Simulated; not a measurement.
Polarisabilities and homonuclear dispersion coefficients (atomic units). All-electron calculation, scalar-relativistic Kohn-Sham, PBE, spin-polarised, spherical densities, finite nucleus; open shells are filled with parallel spins first (spin-orbit coupling, left out, can overturn this in heavy ions); Fermi nuclear charge, rms radius of each element as measured or else 0.836 A^(1/3) + 0.57 fm. Program: a radial shooting solver on a logarithmic mesh with Libxc functionals. Response by self-consistent Sternheimer equations with the Hartree and adiabatic LDA kernel, the relativistic mass of each level held fixed and spin-orbit coupling left out. For heavy and open-shell atoms this level of theory can miss by tens of per cent. "Uncoupled" leaves out the induced potential. Quadrupole and octupole values are given only where no p, d or f shell is open.

Zr: configuration [Kr] 4d2 5s2; alpha1 (bohr^3) 115.9; alpha1, uncoupled 235.7; C6 1589; recommended alpha1 112 +/- 13
Bk: configuration [Rn] 5f9 7s2; alpha1 (bohr^3) 133.0; alpha1, uncoupled 251.3; C6 1988; recommended alpha1 125 +/- 25
Re: configuration [Xe] 4f14 5d5 6s2; alpha1 (bohr^3) 61.78; alpha1, uncoupled 123.3; C6 717.9; recommended alpha1 62 +/- 3
Lu: configuration [Xe] 4f14 5d1 6s2; alpha1 (bohr^3) 149.9; alpha1, uncoupled 320.7; C6 1679; recommended alpha1 137 +/- 7
Cs: configuration [Xe] 6s1; alpha1 (bohr^3) 404.8; alpha1, uncoupled 477.9; alpha2 (bohr^5) 14270; alpha3 (bohr^7) 516100; C6 6937; C8 1293000; recommended alpha1 400.9 +/- 0.7
Cf+: configuration [Rn] 5f10 7s1; alpha1 (bohr^3) 52.20; alpha1, uncoupled 87.51; C6 468.1

Recommended values: Schwerdtfeger and Nagle, table of static dipole polarisabilities (2023 update), measured or computed.

Timing: 6 timed runs behind this took 1.2 to 2.5 s of wall time each (median 2 s), on one thread (processor not recorded).
